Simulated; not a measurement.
**Ligand exchange: C2H2O + C3H9AlS → C2H2S + C3H9AlO**

Species: C2H2O `C#CO`, singlet; C3H9AlS `C[CH](C)[AlH][SH]`, singlet; C2H2S (ethynethiol) `C#CS`, singlet; C3H9AlO `C[CH](C)[AlH][OH]`, singlet. The partners trade OH for SH: C–OH and Al–SH bonds give way to C–SH and Al–OH.

Shapes, held fixed at every level: PBE0-D4/def2-TZVP. Flexible molecules stand in one conformer, not always the lowest. Programs: an electronic-structure code. The zero-point and thermal change to 298 K, harmonic and unscaled (PBE0-D4/def2-TZVP), is -2.0 kJ/mol.

| level | kind | ΔH(298 K) (kJ/mol) | less CCSD(T)/CBS estimate |
| --- | --- | --- | --- |
| HF/def2-SVP | Hartree–Fock | -48.6 | +28.9 |
| r2SCAN-D4/def2-TZVPP | meta-GGA | -69.7 | +7.8 |
| PBE0-D4/def2-TZVPP | global hybrid | -60.4 | +17.1 |
| r2SCAN0-D4/def2-TZVPP | global hybrid | -66.7 | +10.8 |
| B2PLYP/def2-TZVPP | double hybrid | -79.2 | -1.7 |
| MP2/def2-TZVPP | perturbation theory | -83.0 | -5.5 |
| CCSD/def2-TZVPP | coupled cluster or CI | -75.5 | +2.0 |
| CCSD(T)/CBS estimate | coupled cluster or CI | -77.5 | 0.0 |

The highest level, CCSD(T)/CBS estimate, gives ΔH(298 K) = -77.5 kJ/mol; the levels span -83.0 to -48.6. The column of differences is taken from that level and isn't an error. No measured value is set beside it here. The CBS estimate extrapolates MP2 from def2-TZVPP and def2-QZVPP and adds CCSD(T) − MP2 in the triple-zeta set, cores frozen.

Run times: 28 of the runs behind this (inputs of 5 to 14 atoms) needed 0.3 s to 15 min of wall time each (median 4.5 s), on 2 to 4 threads of various AMD EPYC and Arm Neoverse processors (where recorded). Some hosts were shared with other jobs. The program was a development build.
